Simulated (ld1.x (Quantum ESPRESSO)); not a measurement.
## Hf (Z = 72): excitation energies, all-electron against ultrasoft

ld1.x (Quantum ESPRESSO) 7.5 input, shortened:

```
&input
   title='Hf', zed=72., rel=1, dft='PBE', iswitch=3,
   config='[Xe] 4f14 5d1 6s0 6p0'
 /
 &inputp
   pseudotype=3, tm=.true., lloc=-1, rcloc=2.05,
   nlcc=.false.
 /
6
6S  1  0   0.00   0.00  1.95  2.20  0.0
6S  1  0   0.00  -0.55  1.95  2.20  0.0
6P  2  1   0.00   0.00  2.15  2.55  0.0
6P  2  1   0.00   1.00  2.15  2.55  0.0
5D  3  2   1.00   0.00  1.95  2.40  0.0
5D  3  2   0.00  -1.40  1.95  2.40  0.0
 &test
   configts(1)='5d1 6s0 6p0'
 /
```

Energies are relative to the spin-unpolarised reference configuration 5d1 6s0 6p0; without spin polarisation the order of configurations can differ from experiment. Not all tests gave a result: 4 of 7 tests not solved or not reliable. Left out of the table: 5d2 6s2 6p0 (solver errors, printed error -49.9 eV); 5d2 6s1 6p0 (solver errors, printed error -2.9 eV); 5d2.5 6s1.5 6p0 (solver errors, printed error -5.9 eV); 5d1 6s2 6p0 (solver errors, printed error -31.5 eV).

Its overlap operator is not positive definite in a basis up to 400 Ry (lowest eigenvalue s -0.03), so the file is unfit for use: the generalised eigenproblem breaks down once the basis is large enough, and its test numbers describe a broken file.

| valence configuration | charge | ΔE all-electron (eV) | error AE − PS (meV) |
| --- | --- | --- | --- |
| 5d2 6s0 6p0 | +2 | -21.794 | +260 |
| 5d2 6s0 6p1 | +1 | -31.295 | +7230 |
| 5d3 6s0 6p0 | +1 | -33.961 | +687 |

Levels in the configuration 5d2 6s0 6p0:

```tsv
level	all-electron (eV)	pseudo (eV)
5d	-16.704	-17.108
```

These tests converged, but a pseudo level misses the all-electron one widely, so the file describes the atom poorly there or has found another state: 5d2 6s0 6p1: 5d by 3.1 eV.

Note: ghost state, extra bound levels that the all-electron valence spectrum of the same l lacks: p at -27.5 eV (s not tested). A true bound ghost makes a file unfit for plane-wave use.

Time and hardware: the run behind this took 2.9 s of wall time on one thread (processor not recorded).
